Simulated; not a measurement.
Mt I, 109 electrons, occupied as [Rn] 5f14 6d7 7s2 (a chosen configuration; the ground configuration is not known). Calculated with a radial shooting solver on a logarithmic mesh with Libxc functionals: Dirac Kohn-Sham, BLYP, spin-unpolarised, spherical densities, finite nucleus; open shells fill j = l - 1/2 first; Fermi nuclear charge, rms radius 6.02 fm (estimated from 0.836 A^(1/3) + 0.57 fm).

Unscreened Slater integrals over Kohn-Sham orbitals (hartree). Large and small components are both included. Empty in this configuration: 7p1/2.

F0(6d5/2,6d5/2): 0.43480
F2(6d5/2,6d5/2): 0.22303
F4(6d5/2,6d5/2): 0.14635
F0(6d5/2,6d3/2): 0.45485
F2(6d5/2,6d3/2): 0.23358
G2(6d5/2,6d3/2): 0.23224
G4(6d5/2,6d3/2): 0.15301
F0(6d5/2,7s1/2): 0.36787
G2(6d5/2,7s1/2): 0.14285
F0(6d5/2,6p3/2): 0.51672
F2(6d5/2,6p3/2): 0.24311
G1(6d5/2,6p3/2): 0.27192
G3(6d5/2,6p3/2): 0.16939
F0(6d5/2,7p1/2): 0.29534
G3(6d5/2,7p1/2): 0.067679
F0(6d3/2,6d3/2): 0.47788
F2(6d3/2,6d3/2): 0.24809
F0(6d3/2,7s1/2): 0.37861
G2(6d3/2,7s1/2): 0.12867
F0(6d3/2,6p3/2): 0.55141
F2(6d3/2,6p3/2): 0.27266
G1(6d3/2,6p3/2): 0.32273
G3(6d3/2,6p3/2): 0.20087
F0(6d3/2,7p1/2): 0.30075
G1(6d3/2,7p1/2): 0.084500
F0(7s1/2,7s1/2): 0.33182
F0(7s1/2,6p3/2): 0.40677
G1(7s1/2,6p3/2): 0.055053
F0(7s1/2,7p1/2): 0.27761
G1(7s1/2,7p1/2): 0.17105
F0(6p3/2,6p3/2): 0.67646
F2(6p3/2,6p3/2): 0.36987
F0(6p3/2,7p1/2): 0.31384
G2(6p3/2,7p1/2): 0.018971
F0(7p1/2,7p1/2): 0.24395

Timing: the run behind this took 0.3 s (wall time) on one thread of Arm Neoverse N1. The host was shared, so the time is rough.
